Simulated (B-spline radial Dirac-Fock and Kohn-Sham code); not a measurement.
Mt⁹⁵⁺: scattering cross sections and density moments

System: meitnerium as Mt⁹⁵⁺ in the configuration [Ne] 3s2 3p2 (predicted ground configuration).

The run's input, task.json:

```json
{"items": [{
  "Z": 109,
  "q": 95,
  "cfg": [[1, 0, 2], [2, 0, 2], [2, 1, 6], [3, 0, 2], [3, 1, 2]],
  "A": 277,
  "rrms": 6.0196,
  "do": ["scatter"],
  "s": [0.0, 0.05, 0.1, 0.15, 0.2, 0.25, 0.3, 0.35, 0.4, 0.45, 0.5, 0.6, 0.7, 0.8, 0.9, 1.0, 1.1, 1.2, 1.4, 1.6, 1.8, 2.0, 2.5, 3.0, 3.5, 4.0, 5.0, 6.0],
  "pz": [0, 0.1, 0.2, 0.3, 0.4, 0.5, 0.6, 0.8, 1.0, 1.2, 1.4, 1.6, 1.8, 2.0, 2.5, 3.0, 4.0, 5.0, 7.0, 10.0, 15.0, 20.0, 30.0, 40.0, 60.0, 100.0],
  "hv_scatter": [1000, 8047.8, 10000, 17479.3, 20000, 100000, 500000, 1000000]
}]}
```

Run with: `python xray_run.py task.json out`

Method: Dirac-Fock orbitals of the configuration average with a finite nucleus. Computed with a radial finite-basis atomic code.

```
Sum of ⟨r⟩                          : 0.7835 bohr
Sum of ⟨r²⟩                         : 0.07186 bohr²
Sum of ⟨1/r⟩                        : 709.70 per bohr
Langevin diamagnetic susceptibility : -0.0569 × 10⁻⁶ cm³/mol
Lamb shielding (α²/3)Σ⟨1/r⟩         : 12600 ppm
```

Coherent scattering is the Thomson cross section weighted by f₀², without anomalous dispersion; incoherent scattering is Klein-Nishina weighted by S. The Lamb formula is the non-relativistic shielding expression. Electron correlation is left out. A dash stands where the photon energy is too low for the impulse approximation behind that column.

```
hν (keV)  coherent (b)  incoherent (b)  incoherent per electron (b)
       1         130.4               –                            –
  8.0478         128.3               –                            –
      10         127.3               –                            –
 17.4793         121.3               –                            –
      20         118.8               –                            –
     100         44.67           2.893                        0.207
     500         4.323           3.377                        0.241
    1000         1.279           2.722                        0.194
```

Incoherent scattering overtakes coherent scattering between 500 and 1000 keV.
